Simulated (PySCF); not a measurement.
All of these have the formula C5H8FN. Theory: TDDFT PBE0/def2-SVPD, vertical, gas phase, core orbitals frozen in the response (PySCF). Geometries: GFN2-xTB; one conformer of each isolated species. Triplets are in the Tamm–Dancoff approximation.

Question: Rank by computed lowest singlet excitation energy, lowest first.
A. `C=C[C@@H](F)/C=N\C`
B. `CCC[C@H](F)C#N`
C. `C=NC(=C)CCF`
D. `F/C=C/C(=N/C)C`
E. `F[C@H]1CCC=NC1`
F. `CC(C)(C#N)CF`

Answer: D (4.10 eV), C (4.32 eV), A (4.75 eV), E (4.90 eV), B (7.29 eV), F (7.83 eV).

| SMILES | S1 (eV) | HOMO (eV) | α (au) | gap (eV) | LUMO (eV) | S1 mainly |
| --- | --- | --- | --- | --- | --- | --- |
| C/N=C(C)/C=C/F | 4.10 | -6.98 | 71.9 | 5.74 | -1.24 | H-1→L (94%) |
| C=NC(=C)CCF | 4.32 | -6.97 | 71.1 | 5.74 | -1.23 | H→L (85%) |
| C=C[C@@H](F)/C=N\C | 4.75 | -7.06 | 70.3 | 6.48 | -0.58 | H→L (83%) |
| F[C@H]1CCC=NC1 | 4.90 | -7.02 | 63.9 | 6.82 | -0.20 | H→L (98%) |
| CCC[C@H](F)C#N | 7.29 | -9.62 | 64.4 | 9.32 | -0.30 | H→L (82%) |
| CC(C)(C#N)CF | 7.83 | -9.45 | 63.7 | 9.74 | 0.29 | H-1→L+1 (38%) |

H and L stand for HOMO and LUMO.

- `C/N=C(C)/C=C/F`: Löwdin shares by element: HOMO carbon 51% or more, nitrogen 25% (atoms not listed hold the other 24%); LUMO carbon 57% or more, nitrogen 20% (atoms not listed hold the other 23%).
- `C=NC(=C)CCF`: Löwdin shares by element: HOMO carbon 56% or more, nitrogen 28% (atoms not listed hold the other 16%); LUMO carbon 53% or more, nitrogen 27% (atoms not listed hold the other 20%).
- `C=C[C@@H](F)/C=N\C`: Löwdin shares by element: HOMO nitrogen 48%, carbon 28% or more (atoms not listed hold the other 24%); LUMO carbon 51% or more, nitrogen 23% (atoms not listed hold the other 26%).
- `F[C@H]1CCC=NC1`: Löwdin shares by element: HOMO nitrogen 52%, carbon 28% or more (atoms not listed hold the other 20%); LUMO carbon 42% or more, nitrogen 33%, hydrogen 5% or more (atoms not listed hold the other 20%).
- `CCC[C@H](F)C#N`: Löwdin shares by element: HOMO carbon 42% or more, nitrogen 26% (atoms not listed hold the other 32%); LUMO carbon 43% or more, nitrogen 30%, fluorine 13%.
- `CC(C)(C#N)CF`: Löwdin shares by element: HOMO carbon 44% or more, nitrogen 30% (atoms not listed hold the other 26%); LUMO carbon 34% or more, nitrogen 11% (atoms not listed hold the other 55%).

Timing: 6 timed runs behind this (TDDFT PBE0/def2-SVPD; inputs of 15 atoms) took 22 to 89 s of wall time each (median 35 s), on one thread of various Arm Neoverse processors (where recorded). Some hosts were shared with other jobs.
